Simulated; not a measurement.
Geometry (Å), basis def2-TZVPD:
```xyz
6

B     -0.27023    -0.66964     0.31892
H     -1.17342    -1.47141     0.40208
O      0.82618    -1.03693     1.13524
H      1.52048    -0.37519     1.04025
P     -0.26875     0.85400    -0.72282
H     -1.57407     0.68027    -1.27661
```

Output of a run of the program:

```
Functional definition: wB97X-V
integrals: 0.07 GiB planned
780 factors; their error is unknown
integrals: 0.10 GiB planned
291 factors; integrals over basis functions are off by at most 1.6e-5 eV
mean field: 0.69 GiB planned
mean field evaluation 1: about -12060.9307 eV, gradient 1.6e1 eV
mean field evaluation 2: about -12061.7200 eV, gradient 9.1e0 eV
mean field evaluation 4: about -12061.9164 eV, gradient 9.5e-1 eV
mean field evaluation 8: about -12061.9324 eV, gradient 5.5e-2 eV
mean field evaluation 16: about -12061.9325 eV, gradient 2.7e-5 eV
mean field -12061.93245437 eV, -443.2678418265 hartree, gradient 2.7e-5 eV, S^2 0.000000; 0 other end points of the search recorded, 0 dependent functions left out
the calculation of the forces begins
reference -12061.93245210 eV, -443.2678417434 hartree; 16, 16 occupied and 131, 131 virtual orbitals, 780 factors
Total energy: -12061.93245210 eV, -443.2678417434 hartree
Atom 0 at    -0.270228    -0.669636     0.318924 Å, force     0.058114     0.107338    -0.043496 eV/Å
Atom 1 at    -1.173422    -1.471406     0.402076 Å, force    -0.097123    -0.063117    -0.006864 eV/Å
Atom 2 at     0.826182    -1.036934     1.135240 Å, force     0.091609     0.039074     0.020473 eV/Å
Atom 3 at     1.520481    -0.375188     1.040247 Å, force    -0.055352    -0.040838    -0.000582 eV/Å
Atom 4 at    -0.268754     0.853998    -0.722817 Å, force    -0.050072    -0.045306     0.005196 eV/Å
Atom 5 at    -1.574069     0.680274    -1.276608 Å, force     0.052825     0.002848     0.025273 eV/Å
Dipole moment:     0.294790    -0.205129     0.292265 e Å
```

**Question.** Write an input that produces this run.

**Answer.** One answer among several that fit: 
Input:
```yaml
crystal:
  periodic: [false, false, false]
  atoms:
    - {symbol: B, position_ang: [-0.27022806, -0.66963628, 0.31892411]}
    - {symbol: H, position_ang: [-1.17342216, -1.47140610, 0.40207577]}
    - {symbol: O, position_ang: [0.82618180, -1.03693406, 1.13523972]}
    - {symbol: H, position_ang: [1.52048099, -0.37518832, 1.04024732]}
    - {symbol: P, position_ang: [-0.26875362, 0.85399829, -0.72281691]}
    - {symbol: H, position_ang: [-1.57406871, 0.68027390, -1.27660778]}
basis:
  gaussian:
    orbitals: def2-TZVPD
hamiltonian:
  xc: {name: wB97X-V}
total_charge: -1
output: {forces: true}
```
